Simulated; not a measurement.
Species: Si+. Configuration: [He] 2s2 2p5 3s2 3p1 4p1 (not the ground configuration). All-electron calculation, Dirac Kohn-Sham, PBE, spin-unpolarised, spherical densities, finite nucleus; open shells fill j = l - 1/2 first; Fermi nuclear charge, rms radius 3.1224 fm. Program: a radial shooting solver on a logarithmic mesh with Libxc functionals.

Spin-orbit splittings of the eigenvalues, e(l+1/2) - e(l-1/2), with zeta = 2 splitting/(2l+1) and mean radii in bohr:

shell  occ.  splitting (eV)  zeta (eV)  <r> j=l-1/2  <r> j=l+1/2
2p        5          0.7028     0.4685       0.5123       0.5143
3p        1         0.06462    0.04308        2.041        2.046
4p        1        0.009478   0.006319        5.684        5.692

The calculation behind this took 0.09 s on one thread (processor not recorded).
